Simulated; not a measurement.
```yaml
crystal:
  periodic: [false, false, false]
  atoms:
    - {symbol: Cu, position_ang: [-0.000050, 0.000024, 0.000038]}
    - {symbol: O, position_ang: [1.771676, 0.448056, -0.043411]}
    - {symbol: H, position_ang: [2.174973, -0.426373, -0.058129]}
    - {symbol: O, position_ang: [-0.447759, 1.772223, 0.020060]}
    - {symbol: H, position_ang: [0.426470, 2.175673, -0.000561]}
    - {symbol: O, position_ang: [-1.771700, -0.448054, 0.043478]}
    - {symbol: H, position_ang: [-2.174861, 0.426428, 0.057980]}
    - {symbol: O, position_ang: [0.447698, -1.772191, -0.019994]}
    - {symbol: H, position_ang: [-0.426458, -2.175796, 0.000549]}
basis:
  gaussian: {orbitals: def2-TZVPD, final_grid: {core_spheres: 8, valence_spheres: 7, degree: 23}}
total_charge: -1
hamiltonian: {xc: {name: HF}}
correlation: {method: mp2, frozen_orbitals: {Cu: 0}}
output: {forces: true}
```

```sh
$ dft run in.yaml --threads 4 --pin off --events-out ev --progress --plain --max-ram 3916MiB
```

Output, abridged:

```
Functional definition: HF
Error: "frozen_orbitals" has no count for O
```

In this input frozen orbitals are typed for one element alone, and the program wants a count for each (the count typed has to fit that element's core, too). The program refused the input.

Time and hardware: the run behind this (9 atoms in its input) lasted 0.05 s of wall time on 4 threads of Arm Neoverse V1. The host was shared, and the program was a development build.
